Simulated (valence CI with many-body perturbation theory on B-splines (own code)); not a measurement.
Valence orbitals of Hs⁵⁹⁺

Level of theory: valence CI with perturbative core correlation (CI+MBPT): three valence electrons over a frozen Dirac-Fock core [Kr] 4d10, a basis of 8 s, 8 p, 9 d, 9 f, 6 g, 3 h, 2 i functions for each j, with the one-electron correlation potential Σ1, the two-electron term Σ2, the three-electron term Σ3, Breit, model QED; selected CI, second order for the rest, scaled by the run's own slope (own B-spline code, finite nucleus).

The last digits are not significant, and no measured levels were compared; by estimate large intervals hold to a few tenths of a per cent, small ones and those within an open d or f shell to about a per cent. Core correlation moves these levels by up to 11000 cm⁻¹, and in measured spectra 5 to 20 % of such shifts remained as error; rates that hang on mixing are uncertain with them. Only levels of the ground parity were solved; by the run's estimate the other parity begins above the list, which can be wrong where configurations are misplaced. The start configuration was taken from a lighter ion of the sequence.

These are the spectroscopic orbitals of the CI (the correlating ones are not listed), shaped by the core and the other valence electrons. h is the expectation value of the core's Dirac-Fock operator, without the valence repulsion; Σ1 is computed up to l = 3 at one energy for each symmetry, that of its lowest orbital but kept below the first core excitation, so for empty shells it is not the orbital's own correlation shift; Breit and QED include the response of the core.

| Orbital | h (hartree) | Σ1 (cm⁻¹) | Breit (cm⁻¹) | QED (cm⁻¹) | ⟨r⟩ (bohr) |
| --- | --- | --- | --- | --- | --- |
| 5s1/2 | -115.02 | -23398 | 27689 | 19763 | 0.4133 |
| 6s1/2 | -73.908 | -8192 | 13562 | 9932 | 0.6441 |
| 7s1/2 | -51.592 | -4135 | 7733 | 5815 | 0.9217 |
| 5p1/2 | -111.11 | -23420 | 41735 | 3901 | 0.4146 |
| 6p1/2 | -71.825 | -8549 | 21418 | 2045 | 0.6472 |
| 7p1/2 | -50.348 | -4344 | 12080 | 1203 | 0.9296 |
| 5p3/2 | -100.47 | -15915 | 18116 | 4143 | 0.4613 |
| 6p3/2 | -66.269 | -6722 | 9719 | 2256 | 0.7031 |
| 7p3/2 | -47.064 | -3598 | 6791 | 1354 | 0.9959 |
| 5d3/2 | -94.673 | -17649 | 16025 | -705 | 0.4590 |
| 6d3/2 | -63.113 | -7491 | 8838 | -362 | 0.7078 |
| 7d3/2 | -45.158 | -4034 | 5345 | -210 | 1.008 |
| 5d5/2 | -92.7 | -16223 | 10742 | 95.1 | 0.4700 |
| 6d5/2 | -62.049 | -6952 | 5849 | 75.0 | 0.7208 |
| 7d5/2 | -44.515 | -3754 | 3612 | 52.9 | 1.023 |
| 4f5/2 | -142.31 | -34183 | 14252 | -2897 | 0.2335 |
| 5f5/2 | -86.135 | -18008 | 6605 | -1005 | 0.4539 |
| 4f7/2 | -140.87 | -32392 | 5785 | -1841 | 0.2374 |
| 5f7/2 | -85.528 | -17144 | 2993 | -591 | 0.4580 |
| 5g7/2 | -79.804 |  | 461 | -461 | 0.4241 |
| 5g9/2 | -79.6 |  | -949 | -286 | 0.4262 |

Among the shells of the start configuration 4f3, Σ1 is largest in size for 4f5/2, where it is 0.11 % of h.

Lowest root of each symmetry, sizes in configuration state functions:

```json
{"J": "1/2", "Parity": "odd", "Roots": "2", "Reference": "26", "Variational": "3415", "Second order": "1327", "Change by selected CI (cm⁻¹)": "-5319", "Change by second order (cm⁻¹)": "-1"}
{"J": "3/2", "Parity": "odd", "Roots": "6", "Reference": "49", "Variational": "6853", "Second order": "1907", "Change by selected CI (cm⁻¹)": "-4893", "Change by second order (cm⁻¹)": "-1"}
{"J": "5/2", "Parity": "odd", "Roots": "7", "Reference": "62", "Variational": "9060", "Second order": "8091", "Change by selected CI (cm⁻¹)": "-5833", "Change by second order (cm⁻¹)": "-1"}
{"J": "7/2", "Parity": "odd", "Roots": "7", "Reference": "64", "Variational": "9791", "Second order": "14748", "Change by selected CI (cm⁻¹)": "-3989", "Change by second order (cm⁻¹)": "-2"}
{"J": "9/2", "Parity": "odd", "Roots": "7", "Reference": "55", "Variational": "9562", "Second order": "2665", "Change by selected CI (cm⁻¹)": "-3131", "Change by second order (cm⁻¹)": "-1"}
{"J": "11/2", "Parity": "odd", "Roots": "5", "Reference": "42", "Variational": "8141", "Second order": "2568", "Change by selected CI (cm⁻¹)": "-2619", "Change by second order (cm⁻¹)": "-1"}
{"J": "13/2", "Parity": "odd", "Roots": "3", "Reference": "26", "Variational": "6291", "Second order": "2242", "Change by selected CI (cm⁻¹)": "-3309", "Change by second order (cm⁻¹)": "-2"}
{"J": "15/2", "Parity": "odd", "Roots": "3", "Reference": "16", "Variational": "4880", "Second order": "1356", "Change by selected CI (cm⁻¹)": "-3473", "Change by second order (cm⁻¹)": "-1"}
{"J": "17/2", "Parity": "odd", "Roots": "1", "Reference": "6", "Variational": "2907", "Second order": "1251", "Change by selected CI (cm⁻¹)": "-3665", "Change by second order (cm⁻¹)": "-1"}
```

Timing: the run behind this needed 91 s of wall time on one thread of Intel Xeon at 2.3 GHz. The host was shared, so the time is rough.
